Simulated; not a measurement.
The numbers below are computed, except where a source is named.
All-electron atom: U80+ in [Ne] 3s2 (the NIST ground configuration).

Level of theory: Dirac Kohn-Sham, relativistic LDA (MacDonald-Vosko exchange, VWN5 correlation), spin-unpolarised, spherical densities, finite nucleus; Fermi nuclear charge, rms radius 5.8571 fm (a radial shooting solver on a logarithmic mesh with Libxc functionals).

Energy parts (eV):
| part | energy |
|---|---|
| total | -516804.45 |
| kinetic | 666495.42 |
| electron-nucleus | -1214419.18 |
| Hartree | 34620.45 |
| exchange-correlation | -3501.14 |

Orbitals (lengths in bohr, moments of r in powers of bohr):
orbital	occ.	eigenvalue (eV)	<r^2>
1s1/2	2	-122797.9	0.0002643
2s1/2	2	-29065.57	0.003794
2p1/2	2	-28453.26	0.002601
2p3/2	4	-24573.74	0.003694
3s1/2	2	-11914.20	0.02149

The highest occupied level is 3s1/2 at -11914.2 eV. For comparison, the ionisation energy in NIST's Atomic Spectra Database is 11990 eV (theoretical). In exact Kohn-Sham theory the highest level is minus the ionisation energy; the functional's error, spin-orbit coupling or QED terms that a run lacks, the filling of open shells and the uncertainty of a tabulated value can all part the two. Summed over all electrons, <r^2> = 0.07108 bohr^2, which gives a Langevin (diamagnetic) susceptibility term of -0.0563 x 10^-6 cm^3/mol.

The run behind this took 0.05 s on one thread (processor not recorded).
